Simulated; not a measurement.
Ideal-gas functions of C2H4OSe (`[SeH]C1CO1`) at 400 K and 1 bar, from a frequency run at PBE0-D4/def2-TZVP.

Molar mass 123.01 g/mol, point group C1 (symmetry number 1), electronic degeneracy 1, moments of inertia 27.983, 198.531, 206.517 u Å². Harmonic wavenumbers (cm⁻¹, unscaled): 112, 265, 312, 578, 780, 896, 937, 1001, 1098, 1159, 1171, 1274, 1355, 1514, 2438, 3112, 3149, 3211.

Use S(trans) = R[1.5 ln M + 2.5 ln T − 1.1517]; rotational temperatures θ = 24.2544 K / I; S(rot) = R[ln(√π/σ · √(T³/θAθBθC)) + 1.5]; for each mode x = 1.438777 ν̃/T, S = R[x/(eˣ − 1) − ln(1 − e⁻ˣ)] and H = RT x/(eˣ − 1); 1 cm⁻¹ = 0.0119627 kJ/mol; R = 8.31446 J/(mol·K).

Question: By hand: the entropy, in J/(mol·K).

Answer: Translation 175.0. Rotation: θ = 0.8668, 0.1222, 0.1174 K, giving 110.2. Vibration, mode by mode: 15.93, 9.02, 7.78, 3.58, 2.02, 1.45, 1.29, 1.07, 0.81, 0.67, 0.65, 0.48, 0.38, 0.23, 0.01, 0.00, 0.00, 0.00, in all 45.4. Electronic 0.0. Sum 330.6 J/(mol·K).

Question: By hand: H − E and G − E in kJ/mol, counted from the electronic energy.

Answer: Zero-point energy ½ × 24362 × 0.0119627 = 145.7; thermal vibration 10.3; translation, rotation and pV give 4 RT = 13.3. H − E = 169.3 kJ/mol, and G − E = 169.3 − 400 × 330.6/1000 = 37.1 kJ/mol.

Vibration gives 14 % of the entropy, 15.9 J/(mol·K) of it from the mode under 150 cm⁻¹: soft modes count most, and the harmonic formula is weakest for them. The sum counts one conformer and one mirror image; others add a mixing term.

Wall-clock times of runs on this molecule (8 atoms): PBE0-D4/def2-TZVP relaxation, 16 s; PBE0-D4/def2-TZVP vibrational analysis, 60 s. They ran on 2 threads of AMD EPYC 9R45. The hosts were shared with other jobs. The program was a development build.
